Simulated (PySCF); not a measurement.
Sc2(mu-Cl)2(Cl)4 (Cl₆Sc₂), SMILES [Cl][Sc]([Cl])[Cl].[Cl][Sc]([Cl])[Cl] (of the two monomers; the molecule is their bridged dimer), neutral, multiplicity 1. Atoms are numbered in the order given.

```xyz
8

Sc     0.0000     0.0000     1.7867
Sc     0.0000     0.0000    -1.7867
Cl    -1.7292     0.0000     0.0000
Cl     0.0000     1.9152     2.9796
Cl     0.0000    -1.9152     2.9796
Cl     1.7292     0.0000     0.0000
Cl     0.0000     1.9152    -2.9796
Cl     0.0000    -1.9152    -2.9796
```

The structure is a stationary point at B3LYP-D3(BJ)/def2-SVP.

Two levels are set side by side: PBE/pcSseg-1 (PySCF) and KT2/pcSseg-1 (PySCF). GIAO shifts against HCl (³⁵Cl) at the same level; non-relativistic, no solvent, atoms listed together averaged. Without spin–orbit terms, shifts of atoms bonded to Cl or Br come out too high at both levels. Differences are taken from unrounded values.

```json
[
 {"quantity": "δ(³⁵Cl) of Cl3, Cl6 (ppm)", "KT2": "482.1", "PBE": "490.2", "PBE minus KT2": "8.2"},
 {"quantity": "δ(³⁵Cl) of Cl4, Cl5, Cl7, Cl8 (ppm)", "KT2": "764.4", "PBE": "792.3", "PBE minus KT2": "27.9"}
]
```

Rough cost on one machine, each run with all the roots and properties that it gave: KT2 against PBE about 2 times.
